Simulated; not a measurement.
Diborane 1,2-di Me (C2H10B2). Charge 0, multiplicity 3. Geometry B3LYP-D4/def2-SVP, that of the neutral singlet; atoms count from 1.

Cartesian coordinates in Å:
```
B -0.293 1.085 0.300
C -0.104 0.556 1.779
H -0.616 2.228 0.086
H -1.122 0.328 -0.420
B -0.047 0.054 -1.161
C 0.377 -1.468 -1.089
H -0.229 0.598 -2.223
H 0.770 0.854 -0.473
H 0.658 1.159 2.302
H 0.191 -0.502 1.854
H -1.039 0.688 2.350
H 1.317 -1.625 -1.645
H -0.380 -2.096 -1.591
H 0.517 -1.858 -0.069
```

At PBE0-D4/def2-TZVP a singlet of charge 0 lies 6.46 eV below the triplet at the same geometry.

Question: Estimate the Mulliken populations from the PBE0/def2-TZVP orbitals of the program.

Answer: 
| atom | charge (e) | spin (α − β) |
| --- | --- | --- |
| B1 | -0.35 | 0.69 |
| C2 | -0.39 | 0.16 |
| H3 | 0.11 | 0.15 |
| H4 | 0.19 | -0.05 |
| B5 | -0.35 | 0.69 |
| C6 | -0.39 | 0.16 |
| H7 | 0.11 | 0.15 |
| H8 | 0.19 | -0.05 |
| H9 | 0.15 | 0.01 |
| H10 | 0.14 | 0.02 |
| H11 | 0.15 | 0.01 |
| H12 | 0.15 | 0.01 |
| H13 | 0.15 | 0.01 |
| H14 | 0.14 | 0.02 |
Mulliken values and Mayer orders depend strongly on the basis.

Question: Where does the spin sit?

Answer: Summed by element: B 1.39, C 0.32, H 0.30, of 2 unpaired in all. Largest on single atoms: B5 0.69, B1 0.69, C2 0.16.

Question: And the Mayer bond orders between bonded heavy atoms (over 0.3)?

Answer: B1–C2 0.90 (1.58 Å); B1–B5 0.65 (1.81 Å); B5–C6 0.90 (1.58 Å).
